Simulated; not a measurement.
The numbers below are computed, except where a source is named.
The erbium ion Er3+, configuration [Xe] 4f10.75 6s0.25 (fractional occupations, a model configuration). Level of theory: Dirac Kohn-Sham, PBE, spin-unpolarised, spherical densities, point nucleus; open shells are shared between the two j in proportion to 2j + 1 (a radial shooting solver on a logarithmic mesh with Libxc functionals).

Spin-orbit splittings of the eigenvalues, e(l+1/2) - e(l-1/2), with zeta = 2 splitting/(2l+1) and mean radii in bohr:

shell   occ.  splitting (eV)  zeta (eV)  <r> j=l-1/2  <r> j=l+1/2
2p         6           916.9      611.2      0.07147      0.07875
3p         6           192.6      128.4       0.2146       0.2283
3d        10           42.07      16.83       0.2013       0.2055
4p         6           43.48      28.99       0.5164       0.5476
4d        10           7.931      3.172       0.5752       0.5862
4f     10.75           1.175     0.3358       0.7504       0.7624
5p         6           5.986      3.991        1.358        1.451

Run time: the run behind this took 0.16 s on one thread (processor not recorded).
